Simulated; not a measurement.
Values are calculated unless marked as measured or tabulated.
Ts, 117 electrons, occupied as [Rn] 5f14 6d10 7s2 7p3 7d2 (a chosen configuration; the ground configuration is not known). Level of theory: Dirac Kohn-Sham, LDA (Slater exchange, VWN5 correlation), spin-unpolarised, spherical densities, point nucleus; open shells fill j = l - 1/2 first (a radial shooting solver on a logarithmic mesh with Libxc functionals).

X-ray form factor f0, the Fourier transform of the density (f0(0) = 117):

| sin(theta)/lambda (1/angstrom) | f0 (electrons) |
|---|---|
| 0.05 | 114.714 |
| 0.1 | 110.377 |
| 0.15 | 105.416 |
| 0.2 | 100.057 |
| 0.25 | 94.653 |
| 0.3 | 89.470 |
| 0.4 | 80.193 |
| 0.5 | 72.386 |
| 0.6 | 65.774 |
| 0.8 | 55.185 |
| 1 | 47.222 |
| 1.25 | 39.954 |
| 1.5 | 34.656 |
| 2 | 26.869 |

The run behind this needed 0.28 s (wall time) on one thread (processor not recorded).
